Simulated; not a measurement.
Consider the substitution at a C–B bond: `C=CB(C=C)C=C` + `O[SiH2][SiH3]` → `C=CO[SiH2][SiH3]` + `C=CBC=C`.

Calculated with an electronic-structure code (gas phase, PBE0-D4/def2-TZVP geometries, no zero-point term in ΔE). CCSD(T)/CBS adds triple-zeta CCSD(T) − MP2 to the extrapolated MP2 energy (def2 sets, frozen cores). Functionals use def2-TZVPP. B3LYP here is the variant with VWN-RPA as its local correlation; programs differ in this. Each species was taken in one conformer, which may not be the lowest.

`C=CB(C=C)C=C`:

Z-matrix (Å, degrees):
```
C
C 1 1.336
H 1 1.086 2 121.9
H 1 1.086 2 122.4 3 -179.6
B 2 1.555 1 124.1 3 0.5
H 2 1.089 1 116.0 3 179.8
C 5 1.555 2 120.0 1 173.4
C 5 1.555 2 120.0 1 -6.6
C 7 1.336 5 124.1 2 -6.8
H 7 1.089 5 119.8 2 174.0
C 8 1.336 5 124.1 2 173.1
H 8 1.089 5 119.8 2 -6.0
H 9 1.086 7 121.9 5 0.6
H 9 1.086 7 122.4 5 -179.0
H 11 1.086 8 121.9 5 0.6
H 11 1.086 8 122.4 5 -179.0
```

`O[SiH2][SiH3]`:

```xyz
9

O     1.283   -0.595   -1.514
Si    0.787   -0.654    0.063
Si   -0.960    0.849    0.510
H     0.631   -0.781   -2.191
H     0.338   -2.027    0.439
H     1.987   -0.315    0.868
H    -1.399    0.713    1.926
H    -2.126    0.554   -0.371
H    -0.541    2.256    0.270
```

`C=CO[SiH2][SiH3]`:

Z-matrix (Å, degrees):
```
Si
Si 1 2.345
O 1 1.661 2 111.5
H 1 1.492 2 109.6 3 -120.9
H 1 1.483 2 111.5 3 117.6
H 2 1.487 1 110.8 3 -59.6
H 2 1.489 1 109.2 3 -179.6
H 2 1.488 1 110.2 3 61.1
C 3 1.355 1 124.5 2 -76.6
C 9 1.324 3 122.8 1 161.6
H 9 1.090 3 115.5 1 -19.7
H 10 1.081 9 119.6 3 178.4
H 10 1.083 9 121.4 3 -1.1
```

`C=CBC=C`:

Cartesian coordinates in Å:
```
C 2.246 -0.019 1.139
C 0.947 -0.317 1.035
B 0.116 0.131 -0.183
C -1.383 -0.184 -0.349
C -2.066 0.226 -1.422
H 2.748 0.550 0.360
H 2.857 -0.320 1.986
H 0.494 -0.889 1.845
H 0.666 0.759 -1.048
H -1.925 -0.751 0.408
H -1.575 0.795 -2.207
H -3.124 0.019 -1.565
```

| level | ΔE (kcal/mol) |
| --- | --- |
| PBE-D4 | 16.3 |
| PBE0-D4 | 16.8 |
| ωB97X-V | 15.7 |
| ωB97M-V | 16.7 |
| B2PLYP | 16.2 |
| B3LYP | 14.6 |
| SCS-MP2/def2-QZVPP | 18.1 |
| CCSD/CBS(def2) | 18.1 |

(1) What does CCSD(T)/CBS give? (Estimate.)

Largest T1 diagnostic among the species: 0.013.

Results:

(1) Computed: +18.6 kcal/mol. The listed levels differ from it by -2.3, -1.8, -2.9, -1.9, -2.4, -4.0, -0.5, -0.5 kcal/mol.

In def2-TZVPP, CCSD(T) changes the Hartree–Fock value by +4.4 kcal/mol (the triples alone add +0.4 kcal/mol) and MP2 changes it by +5.7 kcal/mol. The D4 term adds +1.3 kcal/mol with B3LYP and +0.7 kcal/mol with PBE0; it sums over pairs of atoms, weighted by their polarisabilities, and B3LYP, whose exchange is more repulsive, gets the larger term.

CCSD(T)/CBS has its own doubt, a few kJ/mol and more with outer-core shells, so smaller differences from it don't rank the levels.

Wall-clock times of runs on species here (9 to 16 atoms): PBE-D4/def2-TZVPP single point (4 runs), 2.2 to 22 s each on 2 to 4 threads, plus one NVIDIA H100 GPU for one of the runs; wB97X-V/def2-TZVPP single point (4 runs), 6.5 to 22 s each on 2 to 4 threads, plus one NVIDIA H100 GPU for one of the runs; wB97M-V/def2-TZVPP single point (4 runs), 8.5 to 25 s each on 2 to 4 threads, plus one NVIDIA H100 GPU for one of the runs; MP2/def2-QZVPP single point (4 runs), 11 to 32 s each on 2 to 4 threads, plus one NVIDIA H100 GPU for one of the runs; PBE0-D4/def2-TZVP relaxation (4 runs), 21 to 73 s each on 2 to 4 threads, plus one NVIDIA H100 GPU for one of the runs; PBE0-D4/def2-TZVP vibrational analysis (2 runs), 80 s to 3.8 min each on 2 to 4 threads. They ran on AMD EPYC 7R13 or Arm Neoverse V1 (where recorded). Some hosts and some GPUs were shared, and the program was a development build.
